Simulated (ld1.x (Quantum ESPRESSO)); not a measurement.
**Rn: TM pseudisation with PBE, scalar-relativistic reference atom.**

radon, norm-conserving Troullier–Martins (Kleinman–Bylander form), made with ld1.x (Quantum ESPRESSO) 7.5 (PBE, scalar-relativistic). Core [Xe] 4f14, reference 5d10 6s2 6p6. Waves: 6s (bound): rc 1.45 bohr; 5d (bound): rc 1.55 bohr; 6p (bound): rc 2.20 bohr. Local part: the p channel. Core correction: Bessel-smoothed model core, default radius (core density twice the valence density).

All-electron outer shells of the reference configuration (PBE, scalar-relativistic, ld1.x):

| shell | level (eV) | outermost node (bohr) | outermost maximum (bohr) |
| --- | --- | --- | --- |
| 5s | -201.65 | 0.42 | 0.72 |
| 5p | -127.78 | 0.45 | 0.81 |
| 5d | -46.27 | 0.48 | 0.94 |
| 6s | -21.88 | 0.90 | 1.64 |
| 6p | -7.71 | 1.04 | 2.06 |

Does the generator finish with these settings?

Yes, a potential is produced and its reference levels are reproduced.

Estimate the cutoffs (Ry, on a coarse ladder) from which the occupation-weighted sum of valence levels, in a spherical-Bessel basis at the reference potential, stays within 10 and 1 mRy of its value at 400 Ry.

70 Ry and 140 Ry.

Does the potential have ghost states?

No extra level below or beside the all-electron valence levels (s, d, p, f tested).

Tests: 5d10 6s2 6p5; 5d10 6s2 6p4; 5d10 6s2 6p3; 5d10 6s2 6p5.5; 5d9 6s2 6p6; 5d10 6s2 6p2; 5d10 6s1 6p6. Which has the largest error in its energy relative to the reference configuration, and how large is it?

5d9 6s2 6p6, with -293 meV (all-electron minus pseudo) on +53.26 eV.

Run time: the run behind this took 1.8 s of wall time on one thread (processor not recorded).
